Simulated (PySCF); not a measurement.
Predicted microwave data (PySCF, PBE0-D3(BJ)/def2-SVP geometry optimisation, gas phase) for one isomer of C10H9 (doublet):

```
Rotational constants : A = 2577, B = 1026, C = 822.7 MHz
Dipole components    : |μa| = 0.70 D, |μb| = 0.32 D, |μc| = 0.10 D
Inertial defect      : -74.20 u·Å²
κ                    : -0.77
```

Question: Which candidate fits, each taken in the one conformer that was computed?
A. `[CH2:1]=[C:2][C:3](=[CH2:4])[c:5]1[cH:6][cH:7][cH:8][cH:9][cH:10]1` (doublet state) with C2–C3–C5–C6 -5°
B. `[H]/[C:1]=[CH:2]\[C:3](=[CH2:4])[c:5]1[cH:6][cH:7][cH:8][cH:9][cH:10]1` (doublet state) with C1–C2–C3–C4 171°, C2–C3–C5–C6 -50°
C. `[CH:1]#[C:2][C:3]1[CH2:4][CH:5]=[CH:6][CH:7]=[C:8]1[CH:9]=[CH2:10]` (doublet state) with C7–C8–C9–C10 -174°

Answer: B. It is [H]/[C]=C\C(=C)c1ccccc1, an asymmetric top, point group C1. The candidates at the same level (rigid rotor, commonest isotopes):

| SMILES | A (MHz) | B (MHz) | C (MHz) | μa (D) | μb (D) | μc (D) | Δ (u·Å²) | point group | rotor |
| --- | --- | --- | --- | --- | --- | --- | --- | --- | --- |
| C=[C]C(=C)c1ccccc1 | 2777 | 939.1 | 705.9 | 0.05 | 0.18 | 0.01 | -4.16 | near Cs | asymmetric top |
| [H]/[C]=C\C(=C)c1ccccc1 | 2577 | 1026 | 822.7 | 0.70 | 0.32 | 0.10 | -74.20 | C1 | asymmetric top |
| C#C[C]1CC=CC=C1C=C | 2030 | 1238 | 773.2 | 0.61 | 0.36 | 0.03 | -3.42 | near Cs | asymmetric top |

`C#C[C]1CC=CC=C1C=C` has A 21 % too low; `C=[C]C(=C)c1ccccc1` has C 14 % too low. No structure here is proved a minimum.

Timing: 3 timed runs behind this (PBE0-D3(BJ)/def2-SVP geometry optimisation; inputs of 19 atoms) took 3.3 to 4.3 min of wall time each, on one thread (processor not recorded).
